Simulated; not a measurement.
The numbers below are computed, except where a source is named.
Bi3+, 80 electrons, occupied as [Kr] 4d10 4f14 5s2 5p5 5d10 6s2 7s1 (not the ground configuration). Code: a radial shooting solver on a logarithmic mesh with Libxc functionals. Model: scalar-relativistic Kohn-Sham, BP86, spin-unpolarised, spherical densities, finite nucleus; Fermi nuclear charge, rms radius 5.5211 fm.

Local quantities along the radius. ELF = 1/(1 + alpha^2) is the electron localisation function; alpha = (tau - tau_W)/tau_unif compares the Pauli kinetic energy density with that of the uniform gas; 4 pi r^2 rho is in e/bohr. tau is taken from the large components.

| r (bohr) | ELF | alpha | 4 pi r^2 rho |
|---|---|---|---|
| 0.000969 | 1.000 | 0.02208 | 12.55 |
| 0.001324 | 0.999 | 0.02453 | 19.45 |
| 0.001823 | 0.999 | 0.02855 | 29.78 |
| 0.002491 | 0.999 | 0.03497 | 43.73 |
| 0.00343 | 0.998 | 0.04634 | 62.13 |
| 0.004686 | 0.996 | 0.06687 | 82.68 |
| 0.006402 | 0.988 | 0.1083 | 102.1 |
| 0.008816 | 0.960 | 0.2053 | 114.8 |
| 0.01204 | 0.838 | 0.4393 | 115.0 |
| 0.01659 | 0.516 | 0.9685 | 106.2 |
| 0.02266 | 0.333 | 1.415 | 104.4 |
| 0.03096 | 0.492 | 1.017 | 124.7 |
| 0.04263 | 0.724 | 0.6169 | 153.9 |
| 0.05824 | 0.668 | 0.7048 | 151.2 |
| 0.0802 | 0.369 | 1.307 | 125.4 |
| 0.1096 | 0.505 | 0.9908 | 136.2 |
| 0.1497 | 0.712 | 0.6361 | 144.6 |
| 0.2061 | 0.385 | 1.265 | 96.94 |
| 0.2816 | 0.441 | 1.126 | 90.00 |
| 0.3878 | 0.717 | 0.6276 | 95.56 |
| 0.5298 | 0.465 | 1.073 | 52.22 |
| 0.7238 | 0.366 | 1.317 | 28.57 |
| 0.9968 | 0.630 | 0.7656 | 21.40 |
| 1.362 | 0.513 | 0.9751 | 11.08 |
| 1.875 | 0.377 | 1.284 | 3.863 |
| 2.562 | 0.059 | 4.003 | 0.9184 |
| 3.5 | 0.070 | 3.643 | 0.4341 |
| 4.82 | 0.959 | 0.2060 | 0.2666 |
| 6.585 | 0.999 | 0.02714 | 0.03848 |
| 9.068 | 1.000 | 0.006753 | 0.0008465 |

On this mesh the ELF has minima near r = 0.023, 0.093, 0.24, 0.62, 3.0 bohr, which separate the shells, and maxima near 0.050 (0.74), 0.15 (0.71), 0.39 (0.72), 1.00 (0.63).

Run time: the calculation behind this took 0.16 s of wall time on one thread (processor not recorded).
